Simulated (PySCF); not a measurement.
Intended: NP, triplet (typed; the unrestricted solution is spin-contaminated), at a GFN2-xTB geometry (a higher spin typed on purpose: for a closed-shell molecule this is an excited state), HF/6-31G, IEF-PCM(water) (PySCF).

The PySCF input:
```python
from pyscf import gto, scf, solvent

mol = gto.Mole()
mol.atom = '''
    N    -0.000000   -0.000000   -1.042109
    P     0.000000    0.000000    0.486318
'''
mol.basis = '6-31g'
mol.charge = 0
mol.spin = 2
mol.verbose = 3
mol.build()

mf = scf.UHF(mol)
mf.PCM()
mf.kernel()
```

What the program printed (banner, timings and long lists left out):

```
converged SCF energy = -394.947396041039  <S^2> = 2.4141123  2S+1 = 3.2644217
```

### Question
Find the mistake and give the fix.

### Answer
mf.PCM() returns a new object, which wasn't kept. The run ends without an error, but with the wrong result: -394.94740 Eh against -394.94895 Eh for the correct input (0.98 kcal/mol). Signs: <S^2> 2.41 in place of 2.40. Mend: mf = mf.PCM().
```diff
 mf = scf.UHF(mol)
-mf.PCM()
+mf = mf.PCM()
+mf.with_solvent.method = 'IEF-PCM'
+mf.with_solvent.eps = 78.3553
 mf.kernel()
```
